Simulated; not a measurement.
Ideal-gas functions of CH₅BZn, SMILES `C[BH][ZnH]` at 800 K and 1 bar, from a frequency run at PBE0-D4/def2-TZVP.

Molar mass 93.25 g/mol, point group C1 (symmetry number 1), electronic degeneracy 1, moments of inertia 12.234, 161.027, 170.249 u Å². Harmonic wavenumbers (cm⁻¹, unscaled): 130, 185, 400, 412, 493, 538, 766, 825, 1032, 1110, 1294, 1410, 1468, 1834, 2540, 2970, 3074, 3131.

Use S(trans) = R[1.5 ln M + 2.5 ln T − 1.1517]; rotational temperatures θ = 24.2544 K / I; S(rot) = R[ln(√π/σ · √(T³/θAθBθC)) + 1.5]; for each mode x = 1.438777 ν̃/T, S = R[x/(eˣ − 1) − ln(1 − e⁻ˣ)] and H = RT x/(eˣ − 1); 1 cm⁻¹ = 0.0119627 kJ/mol; R = 8.31446 J/(mol·K).

Question: By hand: the entropy, in J/(mol·K).

Answer: Translation 185.9. Rotation: θ = 1.9825, 0.1506, 0.1425 K, giving 113.7. Vibration, mode by mode: 20.42, 17.50, 11.23, 10.99, 9.58, 8.91, 6.28, 5.76, 4.27, 3.82, 2.95, 2.50, 2.30, 1.36, 0.49, 0.25, 0.22, 0.20, in all 109.0. Electronic 0.0. Sum 408.6 J/(mol·K).

Question: By hand: H − E and G − E in kJ/mol, counted from the electronic energy.

Answer: Zero-point energy ½ × 23612 × 0.0119627 = 141.2; thermal vibration 45.1; translation, rotation and pV give 4 RT = 26.6. H − E = 212.9 kJ/mol, and G − E = 212.9 − 800 × 408.6/1000 = -114.0 kJ/mol.

Vibration gives 27 % of the entropy, 20.4 J/(mol·K) of it from the mode under 150 cm⁻¹: soft modes count most, and the harmonic formula is weakest for them. The sum counts one conformer and one mirror image; others add a mixing term.

Wall times of runs on this molecule (8 atoms): PBE0-D4/def2-TZVP relaxation, 32 s; PBE0-D4/def2-TZVP vibrational analysis, 1.7 min. They ran on 2 threads of Arm Neoverse V1. The hosts were shared with other jobs. The program was a development build.
